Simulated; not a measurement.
Values are calculated unless marked as measured or tabulated.
Species: Eu. Configuration: [Xe] 4f7 6s2.

Level of theory: scalar-relativistic Kohn-Sham, exchange-only B88, spin-polarised, spherical densities, point nucleus; open shells are filled with parallel spins first (spin-orbit coupling, left out, can overturn this in heavy ions) (a radial shooting solver on a logarithmic mesh with Libxc functionals).

Energy parts (eV):
total: -295023.62
kinetic: 316188.18
electron-nucleus: -719323.96
Hartree: 114639.61
exchange: -6527.44

Orbitals (lengths in bohr, moments of r in powers of bohr; r(max) is where P^2 peaks):
orbital,occ.,eigenvalue (eV),<1/r>,<r^4>,<r^2>,r(max)
1s up,1,-48375.16,70.24,1.225e-06,0.0006791,0.01420
1s down,1,-48375.16,70.24,1.225e-06,0.0006791,0.01420
2s up,1,-7941.834,16.28,0.0001960,0.01068,0.08055
2s down,1,-7941.797,16.28,0.0001960,0.01068,0.08055
2p up,3,-7075.608,15.23,0.0001459,0.008590,0.06512
2p down,3,-7075.583,15.23,0.0001459,0.008589,0.06512
3s up,1,-1746.553,5.961,0.007656,0.07122,0.2289
3s down,1,-1744.183,5.967,0.007627,0.07109,0.2288
3p up,3,-1477.039,5.611,0.008021,0.07137,0.2245
3p down,3,-1474.680,5.617,0.007984,0.07122,0.2244
3d up,5,-1116.515,5.325,0.006442,0.06010,0.1838
3d down,5,-1114.703,5.331,0.006399,0.05992,0.1837
4s up,1,-347.3316,2.507,0.1906,0.3619,0.5274
4s down,1,-341.3682,2.507,0.1904,0.3617,0.5271
4p up,3,-258.7194,2.305,0.2506,0.4091,0.5505
4p down,3,-252.7602,2.305,0.2508,0.4090,0.5501
4d up,5,-135.3345,2.024,0.4039,0.4973,0.5734
4d down,5,-129.3925,2.023,0.4081,0.4986,0.5728
4f up,7,-3.2177,1.420,6.005,1.264,0.5925
5s up,1,-44.8557,0.9651,6.736,2.124,1.228
5s down,1,-41.3116,0.9429,7.365,2.212,1.244
5p up,3,-23.7094,0.8076,14.16,2.990,1.396
5p down,3,-21.0582,0.7803,16.30,3.185,1.424
6s up,1,-3.1592,0.2945,716.9,20.91,3.561
6s down,1,-2.8497,0.2787,893.9,23.28,3.744

The highest occupied level is 6s down at -2.850 eV. For comparison, the ionisation energy in NIST's Atomic Spectra Database is 5.670 eV (measured). In exact Kohn-Sham theory the highest level is minus the ionisation energy, but local and semilocal functionals leave it too shallow, through self-interaction and a potential that decays too fast; potentials with the right tail come closer.

Time and hardware: the calculation behind this took 0.25 s of wall time on one thread (processor not recorded).
